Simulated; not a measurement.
Results at the PBE0-D4/def2-TZVP geometry: HOMO energy (B3LYP/def2-TZVPP) -6.48 eV; LUMO energy (PBE0/def2-TZVPP) 0.03 eV; HOMO energy (PBE/def2-TZVPP) -5.72 eV.

Problem. Which molecule gave them?
A. `CC(C)(C)CO`
B. `C1[C@H]2[C@@H]3[C@H]2[C@@H]2[C@H]1[C@H]32`
C. `FS(F)=S`
D. `Cc1cc(C)cc(C)c1`

Solution. D. The others give `CC(C)(C)CO`: -7.48, 0.85, -6.12; `FS(F)=S`: -7.89, -2.16, -6.91; `C1[C@H]2[C@@H]3[C@H]2[C@@H]2[C@H]1[C@H]32`: -6.16, 1.56, -5.18.

B3LYP here is the variant with VWN-RPA as its local correlation; programs differ in this.

Wall-clock times of runs on species here: PBE0-D4/def2-TZVP vibrational analysis (2 runs), 15 s to 3.8 min each. They ran on 2 to 4 threads of AMD EPYC 7R13 or Arm Neoverse V1, plus one NVIDIA H100 GPU for one of the runs. Shared hosts and GPUs; development build.
